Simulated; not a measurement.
Correlation energies from several functionals, in hartree. Species: Ar3+ [Ne] 3s2 3p3; Si3+ [Ne] 3s1; Cs [Xe] 6s1; Pu93+ 1s1; Sb [Kr] 4d10 5s2 5p3. Method: non-relativistic Kohn-Sham, PBE, spin-polarised, spherical densities, point nucleus; computed with a radial shooting solver on a logarithmic mesh with Libxc functionals. Every spin shell is full or empty, so the densities are truly spherical. Functionals are evaluated on that one density, not self-consistently.

| functional | Ar3+ | Si3+ | Cs | Pu93+ | Sb |
|---|---|---|---|---|---|
| PW92 | -1.2300 | -0.90830 | -5.2580 | -0.082635 | -4.8336 |
| VWN5 | -1.2364 | -0.91298 | -5.2803 | -0.082552 | -4.8551 |
| PZ | -1.2234 | -0.90526 | -5.2586 | -0.083713 | -4.8305 |
| Chachiyo | -1.2056 | -0.89267 | -5.1906 | -0.082551 | -4.7689 |
| PBE | -0.56446 | -0.40038 | -2.9559 | -0.0059653 | -2.7024 |
| P86 | -0.64586 | -0.45293 | -3.3563 | -0.078500 | -3.0653 |
| PW91 | -0.62622 | -0.44551 | -3.1912 | -0.013080 | -2.9194 |
| AM05 | -1.1158 | -0.81969 | -4.9044 | -0.071964 | -4.5055 |
| OP (B88) | -0.59355 | -0.44274 | -2.6994 | 0 | -2.4749 |
| TPSS | -0.57075 | -0.40185 | -2.9562 | 0 | -2.7029 |
| revTPSS | -0.58411 | -0.41136 | -2.9918 | 0 | -2.7364 |
| SCAN | -0.56431 | -0.39844 | -2.9526 | 0 | -2.6999 |
| r2SCAN | -0.56992 | -0.40206 | -2.9715 | 0 | -2.7166 |
| Tao-Mo | -0.51868 | -0.36267 | -2.8573 | 0 | -2.6092 |

Time and hardware: 5 timed runs behind this took 0.12 to 0.52 s of wall time each (median 0.28 s), on one thread (processor not recorded).
